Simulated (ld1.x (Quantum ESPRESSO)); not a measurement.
neptunium (Np), TM: configuration errors across variants

| Item | Value |
| --- | --- |
| Element | neptunium |
| Generator | ld1.x (Quantum ESPRESSO) 7.5 |
| Type | norm-conserving Troullier–Martins (Kleinman–Bylander form) |
| Functional | PBEsol |
| Relativity | scalar-relativistic |
| Frozen core | [Xe] 4f14 5d10 |
| Valence charge | 15 |
| Reference configuration | 5f4 6s2 6p6 6d1 7s2 7p0 |
| Partial waves | 6p (bound): rc 2.60 bohr; 6d (bound): rc 3.10 bohr; 5f (bound): rc 1.85 bohr; 6s (bound): rc 1.45 bohr |
| Local potential | the s channel |
| Core correction | none |

Occupied shells without a wave of their own: 7s. They enter only through the test configuration that unscreens the potential.

All-electron excitation energies from the reference (eV): (1) 5f4 6s2 6p6 6d1 7s1 7p0 6.855; (2) 5f4 6s2 6p6 6d1 7s0 7p0 19.092; (3) 5f4 6s2 6p6 6d0 7s0 7p0 37.408; (4) 5f4 6s2 6p6 6d1.5 7s1.5 7p0 1.043; (5) 5f4 6s2 6p6 6d0 7s2 7p0 5.414; (6) 5f3 6s2 6p6 6d1 7s2 7p0 9.626; (7) 5f4 6s2 6p6 6d1 7s0 7p2 6.827.

For the base: The 7s level has no wave, so the channel is fitted at the deeper level alone: the likely source of the large errors.

On the changes marked as counting shells twice: ld1.x takes every shell without a wave as core, so the model core holds the marked electrons as well and exchange and correlation see them twice. This cancels in the reference configuration, but the file is broken for other ones, and its errors say nothing about a proper core correction.

2 further variants failed, have other tests or too few solved ones, and are left out.

Errors AE − PS in meV (a dash: test not solved or not reliable):

```tsv
change	(1)	(2)	(3)	(4)	(5)	(6)	(7)	bound ghosts
base	-90	-229	-315	-34	-8.2	+118	-59	none
all radii scaled by about 1.12 (s 1.62, p 2.92, d 3.48, f 2.08 bohr)	-132	-338	-460	-50	-8.4	+174	-98	none
wave 6p (bound): rc 2.60 bohr becomes 6p (bound): rc 3.92 bohr	-90	-229	-318	-34	-8.2	+136	-25	none
core correction a·sin(br)/r model core inside 1.72 bohr (7s counted twice)	-212	-801	-1308	-36	-67	+67	-191	none
```

(1) Give the same row for: wave 6s (bound): rc 1.45 bohr becomes 6s (bound): rc 1.34 bohr.

## Answers

(1) -114, -290, -398, -43, -8.6, +124, -102; bound ghosts: none.

Time and hardware: 5 timed runs behind this took 2.2 to 4.1 s of wall time each (median 4 s), on one thread (processor not recorded).
